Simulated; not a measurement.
CH6GeN2 can be A, `N=[C](N)[GeH3]`, or B, `C=[N][GeH2][NH2]`.

Program: an electronic-structure code. Geometries: PBE0-D4/def2-TZVP. ΔE: electronic, gas phase. CBS: MP2 limit from def2 TZ/QZ plus the TZ coupled-cluster correction, frozen cores. Functionals use def2-TZVPP. B3LYP here is the variant with VWN-RPA as its local correlation; programs differ in this. For Ge outer-core shells are correlated without core-valence functions, which leaves a few kJ/mol of doubt a bond. Scalar relativity is left out up to krypton. One conformer a species, not always the lowest.

A:

Z-matrix (Å, degrees):
```
Ge
C 1 1.974
H 1 1.544 2 109.3
H 1 1.530 2 109.1 3 -120.1
H 1 1.533 2 109.2 3 118.9
N 2 1.369 1 116.9 3 -16.4
N 2 1.272 1 115.7 3 167.0
H 6 1.004 2 119.5 1 19.3
H 6 1.009 2 118.8 1 171.8
H 7 1.024 2 112.4 1 178.4
```

B:

```xyz
10

C    -0.875    1.727   -0.539
N    -0.963    0.472   -0.576
Ge    0.585   -0.548   -0.318
N     0.426   -1.684    1.106
H    -1.771    2.345   -0.679
H     0.061    2.289   -0.371
H     1.768    0.408   -0.040
H     0.770   -1.404   -1.576
H     0.293   -1.222    1.995
H    -0.295   -2.383    0.996
```

(1) Which isomer does CCSD(T)/CBS put lower? Give the gap. (Estimate.)

(2) Give E(B) − E(A) in kJ/mol with B2PLYP, CCSD/def2-TZVPP, CCSD(T)/def2-TZVPP, PBE0-D4, B3LYP, B3LYP-D4, r2SCAN-D4. (An estimate is asked.)

Largest T1 diagnostic: 0.013.

Answers

(1) The calculation gave: B, by 38.4 kJ/mol.

(2) The program gave: B2PLYP -34.3, CCSD/def2-TZVPP -41.8, CCSD(T)/def2-TZVPP -40.0, PBE0-D4 -18.2, B3LYP -27.1, B3LYP-D4 -26.3, r2SCAN-D4 -20.0. None reverses the order clearly.

From PBE to PBE0 (25 % exact exchange), in def2-TZVPP and without D4, E(B) − E(A) moves by −5.4 kJ/mol. In def2-TZVPP, CCSD(T) changes the Hartree–Fock value by +8.8 kJ/mol (the triples alone add +1.8 kJ/mol) and MP2 changes it by +7.4 kJ/mol.

Wall times of runs on species here (10 atoms): PBE0-D4/def2-TZVPP single point (2 runs), 2.6 to 2.7 s each; B3LYP-D4/def2-TZVPP single point (2 runs), 3.9 to 4 s each; r2SCAN-D4/def2-TZVPP single point (2 runs), 4.2 to 4.3 s each; PBE0-D4/def2-TZVP relaxation (2 runs), 34 to 75 s each; CCSD(T)/def2-TZVPP single point (2 runs), 2 to 2.4 min each. They ran on 4 threads of Arm Neoverse V1. The hosts were shared with other jobs. The program was a development build.
